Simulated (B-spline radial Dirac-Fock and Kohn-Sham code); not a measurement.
# The free radium atom: differential elastic cross section for electrons at 159 eV

Model: relativistic (Dirac) partial waves in the static field of the Dirac-Fock atom with Furness-McCarthy exchange, without polarisation or absorption potentials. Program: a radial atomic solver. Below a few hundred eV the neglected polarisation potential matters, most of all at small angles.

| θ (°) | dσ/dΩ (a₀²/sr) | Sherman function |
| --- | --- | --- |
| 0 | 226 | 0.000 |
| 10 | 44.6 | -0.012 |
| 20 | 12.6 | 0.005 |
| 30 | 7.63 | 0.065 |
| 40 | 2.53 | 0.149 |
| 50 | 1.00 | -0.014 |
| 60 | 1.43 | -0.196 |
| 70 | 1.55 | -0.177 |
| 80 | 1.25 | -0.082 |
| 90 | 0.909 | 0.058 |
| 100 | 0.464 | 0.208 |
| 110 | 0.0991 | 0.428 |
| 120 | 0.204 | -0.199 |
| 130 | 0.552 | -0.162 |
| 140 | 0.522 | -0.153 |
| 150 | 0.168 | -0.187 |
| 160 | 0.202 | 0.067 |
| 170 | 0.787 | 0.029 |
| 180 | 1.16 | 0.000 |

The total elastic cross section is 32.0 a₀², the first transport cross section 8.61 a₀² and the second, weighted with (3/2) sin²θ, 13.5 a₀². The mean deflection is ⟨1 − cos θ⟩ = 0.269, and 7.6 % of the collisions scatter beyond 90°.

On this grid of angles the cross section has minima near 50°, 110°, 150°, from interference among the few low partial waves with large phase shifts.

Values without a named source are computed, but for edge energies of neutral atoms, which are taken from tables.
